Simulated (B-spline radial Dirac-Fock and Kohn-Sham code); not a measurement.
# Atomic einsteinium: differential elastic cross section for electrons at 115 keV

Model: relativistic (Dirac) partial waves in the static field of the Dirac-Fock atom with Furness-McCarthy exchange, without polarisation or absorption potentials. Program: a radial B-spline solver.

Input file task.json (cfg lists n, l and occupation; rrms is the nuclear radius in fm):

```json
{"items": [{
  "Z": 99,
  "q": 0,
  "cfg": [[1, 0, 2], [2, 0, 2], [2, 1, 6], [3, 0, 2], [3, 1, 6], [3, 2, 10], [4, 0, 2], [4, 1, 6], [4, 2, 10], [4, 3, 14], [5, 0, 2], [5, 1, 6], [5, 2, 10], [5, 3, 11], [6, 0, 2], [6, 1, 6], [7, 0, 2]],
  "A": 252,
  "rrms": 5.8505,
  "do": "elastic",
  "energies": [[115000.0, 0]],
  "theta": [0, 10, 20, 30, 40, 50, 60, 70, 80, 90, 100, 110, 120, 130, 140, 150, 160, 170, 180]
}]}
```

Command: `python xray2_run.py task.json out`

| θ (°) | dσ/dΩ (Å²/sr) | Sherman function |
| --- | --- | --- |
| 0 | 335 | 0.000 |
| 10 | 0.0865 | 0.000 |
| 20 | 0.00811 | 0.004 |
| 30 | 0.00190 | 0.032 |
| 40 | 0.000698 | 0.070 |
| 50 | 0.000344 | 0.078 |
| 60 | 0.000208 | 0.028 |
| 70 | 0.000144 | -0.073 |
| 80 | 0.000108 | -0.200 |
| 90 | 8.50e-05 | -0.332 |
| 100 | 6.99e-05 | -0.448 |
| 110 | 5.94e-05 | -0.534 |
| 120 | 5.19e-05 | -0.577 |
| 130 | 4.66e-05 | -0.574 |
| 140 | 4.29e-05 | -0.524 |
| 150 | 4.03e-05 | -0.433 |
| 160 | 3.86e-05 | -0.308 |
| 170 | 3.77e-05 | -0.160 |
| 180 | 3.74e-05 | 0.000 |

Problem. What integrated cross sections go with this distribution?

Solution. The total elastic cross section is 0.277 Å², the first transport cross section 0.00175 Å² and the second, weighted with (3/2) sin²θ, 0.00365 Å². The mean deflection is ⟨1 − cos θ⟩ = 0.00631, and 0.12 % of the collisions scatter beyond 90°.

Values without a named source are computed, but for edge energies of neutral atoms, which are taken from tables.
